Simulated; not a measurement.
C₄H₇Al, SMILES `CC1=[CH][AlH][CH2]1`. The species carries charge 0 and has multiplicity 1.

```tsv
atom	x (Å)	y (Å)	z (Å)
C1	1.351	0.160	-0.980
C2	0.235	0.106	0.010
C3	0.238	0.629	1.262
Al4	-1.532	-0.041	1.466
C5	-1.072	-0.596	-0.361
H6	1.647	-0.853	-1.272
H7	2.224	0.685	-0.589
H8	1.019	0.658	-1.896
H9	1.097	1.158	1.661
H10	-2.717	-0.120	2.522
H11	-1.564	-0.132	-1.221
H12	-0.926	-1.653	-0.602
```

(1) What are the harmonic wavenumbers in cm⁻¹ at PBE0-D4/def2-TZVP (finite differences of forces, unscaled)? (An estimate is asked.)

(2) Is this a minimum?

(3) Give the ideal-gas thermochemistry at 298.15 K and 1 bar (rigid rotor, harmonic oscillator; point group Cs, symmetry number 1).

(4) And at 400, 500, 600, 800 and 1000 K?

(5) Rotational constants (cm⁻¹)?

Results:

(1) Computed: 72, 184, 335, 426, 441, 453, 570, 643, 665, 751, 859, 880, 977, 1008, 1066, 1082, 1121, 1267, 1385, 1430, 1460, 1465, 1586, 1909, 3034, 3053, 3092, 3093, 3133, 3192.

(2) Yes, all 30 modes are real.

(3) Zero-point energy 243.0 kJ/mol; H(298) − E = 261.9 kJ/mol; entropy 324.1 J/(mol·K), of which translation 163.8, rotation 108.4, vibration 51.9; G(298) − E = 165.3 kJ/mol. Modes under 100 cm⁻¹ are hindered rotations or soft bends, so the harmonic entropy is rough.

(4) 
```
T (K)  H − E (kJ/mol)  S (J/mol/K)  G − E (kJ/mol)
  400           273.8        358.1           130.5
  500           287.8        389.3            93.2
  600           303.8        418.3            52.8
  800           340.2        470.6           -36.2
 1000           381.2        516.2          -135.0
```

(5) 0.3264, 0.1018, 0.07987.

Wall-clock times of runs on this molecule (12 atoms): PBE0-D4/def2-TZVP relaxation, 24 s; PBE0-D4/def2-TZVP vibrational analysis, 2.4 min. They ran on 4 threads of AMD EPYC 7B13. The hosts were shared, so the times are rough. The program was a development build.
